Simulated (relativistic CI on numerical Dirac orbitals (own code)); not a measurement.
# Inner-shell lines of Og92+

Calculated at this level of theory: Dirac-Coulomb-Breit CI, orbitals from a KLI potential per configuration, a model potential for QED, valence Slater integrals scaled by 0.9 (own radial code, finite nucleus).

CI space (outside the closed core 1s2 2p6 3s2 3p6): 2s2.3d8, 2s.3d8.4p. Levels of other configurations are missing.

The table holds the strongest lines. The upper levels have an inner-shell vacancy. Auger decay, open to those above the ionisation limit, is not computed, and radiative decays to configurations outside the model are missing too. Absolute energies can be off by a few tenths of a per cent, and at this charge the scaling can make term splittings too narrow, so close lines can change order. LS names give the leading component, which can be well under half, for lower levels too. Brackets number the levels in order of energy.

| E (eV) | Upper | Lower | A (s⁻¹) | gA (s⁻¹) |
| --- | --- | --- | --- | --- |
| 44398.9 | 2s.3d8.4p 3G°_5 [10] | 2s2.3d8 3F_4 [1] | 1.46e+15 | 1.60e+16 |
| 44399.8 | 2s.3d8.4p 5D°_4 [11] | 2s2.3d8 3F_4 [1] | 7.48e+14 | 6.73e+15 |
| 44405.1 | 2s.3d8.4p 3D°_3 [12] | 2s2.3d8 1D_2 [2] | 1.46e+15 | 1.02e+16 |
| 44411.3 | 2s.3d8.4p 3P°_1 [18] | 2s2.3d8 1S_0 [3] | 1.46e+15 | 4.37e+15 |
| 44419.7 | 2s.3d8.4p 3D°_1 [16] | 2s2.3d8 1D_2 [2] | 1.46e+15 | 4.37e+15 |
| 44420.0 | 2s.3d8.4p 3H°_5 [24] | 2s2.3d8 1G_4 [6] | 1.46e+15 | 1.61e+16 |
| 44422.2 | 2s.3d8.4p 5G°_4 [20] | 2s2.3d8 3F_3 [4] | 1.43e+15 | 1.29e+16 |
| 44425.6 | 2s.3d8.4p 3D°_3 [14] | 2s2.3d8 3F_4 [1] | 1.46e+15 | 1.02e+16 |
| 44428.5 | 2s.3d8.4p 3F°_4 [27] | 2s2.3d8 1G_4 [6] | 8.12e+14 | 7.31e+15 |
| 44428.6 | 2s.3d8.4p 3G°_4 [15] | 2s2.3d8 3F_4 [1] | 7.07e+14 | 6.36e+15 |
| 44429.4 | 2s.3d8.4p 3G°_3 [25] | 2s2.3d8 3P_2 [5] | 9.20e+14 | 6.44e+15 |
| 44437.5 | 2s.3d8.4p 5G°_3 [22] | 2s2.3d8 3F_3 [4] | 7.54e+14 | 5.28e+15 |
| 44441.4 | 2s.3d8.4p 3H°_4 [31] | 2s2.3d8 1G_4 [6] | 6.40e+14 | 5.76e+15 |
| 44446.3 | 2s.3d8.4p 3G°_3 [36] | 2s2.3d8 3F_2 [8] | 1.46e+15 | 1.02e+16 |
| 44446.4 | 2s.3d8.4p 3G°_3 [34] | 2s2.3d8 1G_4 [6] | 1.42e+15 | 9.97e+15 |
| 44452.2 | 2s.3d8.4p 3P°_1 [40] | 2s2.3d8 3P_0 [9] | 1.46e+15 | 4.39e+15 |
| 44460.1 | 2s.3d8.4p 3D°_1 [39] | 2s2.3d8 3F_2 [8] | 1.46e+15 | 4.39e+15 |
| 45840.9 | 2s.3d8.4p 3G°_5 [48] | 2s2.3d8 3F_4 [1] | 4.73e+14 | 5.20e+15 |
| 45855.6 | 2s.3d8.4p 3H°_5 [82] | 2s2.3d8 1G_4 [6] | 4.52e+14 | 4.97e+15 |
| 45872.0 | 2s.3d8.4p 3G°_3 [97] | 2s2.3d8 3F_2 [8] | 6.17e+14 | 4.32e+15 |

Run time: the run behind this took 0.22 s of wall time on one thread (processor not recorded).
